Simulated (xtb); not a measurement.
xtb input (GFN2-xTB):

```bash
xtb mol.xyz --gfn 2 --sp --chrg -1 --uhf 1
```
mol.xyz:
```
2

Cs    -0.00000000    -0.00000000    -0.69879311
Cl     0.00000000     0.00000000     2.26080125
```

End of the output:

```
         :::::::::::::::::::::::::::::::::::::::::::::::::::::
         ::                     SUMMARY                     ::
         :::::::::::::::::::::::::::::::::::::::::::::::::::::
         :: total energy              -4.930123351050 Eh    ::
         :: gradient norm              0.016295910395 Eh/a0 ::
         :: HOMO-LUMO gap              1.464015455661 eV    ::
         ::.................................................::
         :: SCC energy                -4.930755316914 Eh    ::
         :: -> isotropic ES            0.155844958502 Eh    ::
         :: -> anisotropic ES         -0.013421288067 Eh    ::
         :: -> anisotropic XC         -0.002433555932 Eh    ::
         :: -> dispersion             -0.000600138420 Eh    ::
         :: repulsion energy           0.000631965864 Eh    ::
         :: add. restraining           0.000000000000 Eh    ::
         :: total charge              -1.000000000001 e     ::
         :::::::::::::::::::::::::::::::::::::::::::::::::::::

           -------------------------------------------------
          |                Property Printout                |
           -------------------------------------------------

    * Orbital Energies and Occupations

         #    Occupation            Energy/Eh            Energy/eV
      -------------------------------------------------------------
         1        2.0000           -0.7875076             -21.4292
         2        2.0000           -0.1839165              -5.0046
         3        2.0000           -0.1835355              -4.9943
         4        2.0000           -0.1835355              -4.9943
         5        1.0000            0.0231192               0.6291 (HOMO)
         6                          0.0769208               2.0931 (LUMO)
         7                          0.0769208               2.0931
         8                          0.3180311               8.6541
         9                          0.3365651               9.1584
        10                          0.3365651               9.1584
        11                          0.3368969               9.1674
        12                          0.3368969               9.1674
        13                          0.3375896               9.1863
      -------------------------------------------------------------
                  HL-Gap            0.0538016 Eh            1.4640 eV
             Fermi-level           -0.0152524 Eh           -0.4150 eV

     #   Z          covCN         q      C6AA      α(0)
     1  55 Cs       0.671    -0.045   623.974    88.069
     2  17 Cl       0.671    -0.955   133.168    17.648

 Mol. C6AA /au·bohr⁶  :       1246.940483
Note: The following floating-point exceptions are signalling: IEEE_UNDERFLOW_FLAG IEEE_DENORMAL
normal termination of xtb
 Mol. C8AA /au·bohr⁸  :     293366.801038
 Mol. α(0) /au        :        105.717083

Wiberg/Mayer (AO) data.
largest (>0.10) Wiberg bond orders for each atom

 ---------------------------------------------------------------------------
     #   Z sym  total        # sym  WBO       # sym  WBO       # sym  WBO
 ---------------------------------------------------------------------------
     1  55 Cs   0.090
     2  17 Cl   0.090
 ---------------------------------------------------------------------------

molecular dipole:
                 x           y           z       tot (Debye)
 q only:        0.000       0.000      -4.020
   full:        0.000       0.000      -2.066       5.251
molecular quadrupole (traceless):
                xx          xy          yy          xz          yz          zz
 q only:        8.754       0.000       8.754       0.000       0.000     -17.507
  q+dip:       10.210       0.000      10.210      -0.000      -0.000     -20.421
   full:       11.677      -0.000      11.677      -0.000      -0.000     -23.354

           -------------------------------------------------
          | TOTAL ENERGY               -4.930123351050 Eh   |
          | GRADIENT NORM               0.016295910395 Eh/α |
          | HOMO-LUMO GAP               1.464015455661 eV   |
           -------------------------------------------------

------------------------------------------------------------------------
------------------------------------------------------------------------
 total:
 SCF:
```
